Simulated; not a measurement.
## A basis-limit estimate, worked out

An elementary step of CH$_{6}$AlFOS, closed shell (CH₄AlFO ([CH3][Al]([OH])[F]) + H₂S → CH₄AlFS ([CH3][Al]([F])[SH]) + H₂O (still joined by a long Al–O bond); bonds formed: O2–H5; dative contacts that become bonds: Al1–S6; bonds broken: H5–S6; bonds weakened to dative contacts: Al1–O2). “Start” is the structure reached by relaxing down from the saddle towards the reactants; PBE0-D4/def2-TZVP structures. The saddle:

```xyz
11
angstrom
Al -0.3436 0.4097 0.3562
O 1.2323 1.2437 0.0566
C -1.1924 -0.5054 -1.1233
F -1.2250 1.2852 1.4595
H 1.6457 0.2648 0.9380
S 1.1528 -0.9997 1.6619
H 1.3720 2.1571 0.3175
H -0.4635 -1.0137 -1.7606
H -1.7420 0.1996 -1.7547
H -1.9098 -1.2527 -0.7734
H 1.4735 -1.7884 0.6221
```

Computed with an electronic-structure code (basis: def2-TZVPP and def2-QZVPP); correlated methods freeze the cores.

Energies in eV:

| quantity | saddle | start |
| --- | --- | --- |
| Hartree–Fock, triple zeta (X = 3) | -23275.59797 | -23276.40587 |
| Hartree–Fock, quadruple zeta (X = 4) | -23276.39173 | -23277.20935 |
| MP2 correlation, X = 3 | -26.26881 | -25.82517 |
| MP2 correlation, X = 4 | -28.43145 | -27.97584 |
| CCSD(T) correlation, X = 3 | -28.26045 | -27.88209 |

(1) Work out the barrier at the basis limit: extrapolate Hartree–Fock as E(X) = E∞ + A exp(−7.88 √X) and the MP2 correlation as E(X) = E∞ + B X^−2.97 (the exponents that Neese and Valeev fitted for def2-TZVPP and QZVPP), then add CCSD(T) − MP2 in triple zeta.

T1 diagnostic: at most 0.012.

Results:

(1) Each step is linear, so take the differences first (saddle − start): Hartree–Fock 0.80790 (X = 3) and 0.81762 (X = 4); MP2 correlation -0.44364 and -0.45561; CCSD(T) correlation -0.37836.
Two points give E∞ = E(4) + w [E(4) − E(3)], with w = 1/(exp(7.88 (2 − √3)) − 1) = 0.1377 for Hartree–Fock and w = 1/((4/3)^2.97 − 1) = 0.7407 for the correlation.
Hartree–Fock: 0.81762 + 0.1377 × 0.00972 = 0.8190 eV.
MP2 correlation: -0.45561 + 0.7407 × (-0.01197) = -0.4645 eV.
CCSD(T) − MP2: -0.37836 − (-0.44364) = 0.0653 eV.
Sum: 0.8190 + (-0.4645) + 0.0653 = 0.4198 eV, or 9.68 kcal/mol. Plain CCSD(T) in triple zeta gives 0.4295 eV, so the larger basis shifts the result by -0.0097 eV.

Labels in which every atom is bracketed show which atoms are joined, not bond orders.

For scale, one of the runs: CCSD(T)/def2-TZVPP, 261 basis functions, launched by `dft run in.yaml --threads 8 --pin off --events-out ev --progress --plain --max-ram 19148MiB`. Time: 100 s of wall clock on 8 CPU threads of an Arm Neoverse V1; the host was shared. Peak host memory: 6.1 GiB.
